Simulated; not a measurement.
System: SbCl2, charge 0, multiplicity 2. SMILES: [Cl][Sb][Cl]

Atoms: Sb1, Cl2, Cl3. Bonds: Sb1-Cl2, Sb1-Cl3.

Optimised bond lengths (Å) and angles (degrees) at several levels: HF/def2-TZVP with the program; PBE/def2-TZVP with the program; PBE0/def2-TZVP with the program.

| coordinate | HF/def2-TZVP | PBE/def2-TZVP | PBE0/def2-TZVP |
|---|---|---|---|
| Sb1-Cl2 | (withheld) | 2.364 | 2.337 |
| Cl2-Sb1-Cl3 | (withheld) | 99.7 | 98.7 |

Question: Fill in the missing entries.

Answer: 
- Sb1-Cl2, HF/def2-TZVP: 2.339
- Cl2-Sb1-Cl3, HF/def2-TZVP: 98.1
